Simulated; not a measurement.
Question: Neutral moscovium, [Rn] 5f14 6d10 7s2 7p3. All-electron calculation, non-relativistic Kohn-Sham, exchange-only LDA, spin-polarised, spherical densities, point nucleus. Program: a radial shooting solver on a logarithmic mesh with Libxc functionals. Every spin shell is full or empty, so the densities are truly spherical. Functionals are evaluated on that one density, not self-consistently. Rank these orbital-free kinetic functionals by their error against the exact value of the orbitals, and give that value: Thomas-Fermi, von Weizsacker, TF + vW, TF + vW/9, LC94, revAPBEK, Thakkar, Pearson, LKT, PG1, DePristo-Kress, Ernzerhof.

Answer: Exact: 43563.9 hartree. From best to worst, with 100 (|E| - |E exact|)/|E exact| (equal figures are ties): LC94 +0.03, revAPBEK +0.16, DePristo-Kress -0.21, Ernzerhof -0.45, TF + vW/9 -0.63, Pearson -0.74, Thakkar -0.88, Thomas-Fermi -4.10, PG1 +10.78, LKT +13.88, TF + vW +27.20, von Weizsacker -68.69.

The run behind this needed 0.32 s (wall time) on one thread (processor not recorded).
